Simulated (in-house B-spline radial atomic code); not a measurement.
RPA and G0W0 on PBE: Rn VII (Rn6+)

Configuration [Xe] 4f14 5d10 6s2, mean-field start PBE. Computed with an all-electron radial atomic-structure program (B-spline basis): all electrons, scalar-relativistic (spin-free one-electron X2C), finite nucleus, each spin shell either full or empty, empty states to l = 9 with an (l + 1/2)⁻⁴ tail; G0W0 by contour deformation at full frequency.

Without the two-electron picture change, the correlation of inner shells comes somewhat too large for so heavy an element.

Command:
```bash
python run_gw.py task.json out
```
Settings (radii: box in bohr, nucleus in fm):
```
Z                        86
electrons                80
configuration            [Xe] 4f14 5d10 6s2
hamiltonian              x2c
method                   pbe,pbe
lmax                     9
rms_radius               5.6915
spin_polarised           False
box_radius               9.29
intervals                66
ion_configuration        [Xe] 4f14 5d10 6s1
```

Run time, properties included: 12 s on 1 thread of Arm Neoverse V2 (shared host).

Energies (hartree):

```
                                     term         value
                         mean-field total  -23555.04374
Hartree-Fock functional on these orbitals  -23548.45789
                      direct second order       -8.3375
                    second-order exchange        2.0539
                         SOSEX correction        1.9395
```

Problem. What is the RPA correlation energy, and what remains with SOSEX?

Solution. RPA gives -7.3731 hartree (-2.51 eV per electron); RPA + SOSEX gives -5.4336, and the second-order doubles -6.2836 hartree (no singles). RPA lacks exchange-type terms and so overcorrelates at short range.

Quasi-particle levels (eV):

| level | occupied | mean field | Σx - vxc | Σc | QP weight | G0W0 |
| --- | --- | --- | --- | --- | --- | --- |
| 6s | yes | -84.99 | -3.65 | ? | ? | ? |
| 6p | no | -66.40 | 6.59 | -1.76 | 0.969 | -61.57 |

G0W0 = mean field + (Σx - vxc) + Σc, with Σc (partial-wave tail included) taken at the quasi-particle energy. Only the outer levels were computed. Levels of low weight are left out.

Problem. Where does G0W0 put 6s?

Solution. At -91.39 eV, with Σc = -2.75 eV and a quasi-particle weight of 0.968. The tabulated removal energy is 88 ± 2 eV (NIST, tabulated theory); the calculation leaves out spin-orbit coupling, Breit and QED terms, and what these don't explain is the method's own error.

Problem. What does it cost to remove one electron (to [Xe] 4f14 5d10 6s1) by differences of total energies, each species on its own start (correlation terms add to the Hartree-Fock functional)?

Solution. PBE 91.26 eV, Hartree-Fock functional 88.28 eV, + RPA 91.28 eV, + RPA + SOSEX 90.64 eV, + second order 92.33 eV. Tabulated: 88 ± 2 eV (NIST, tabulated theory); the calculation leaves out spin-orbit coupling, Breit and QED terms, and what these don't explain is the method's own error.
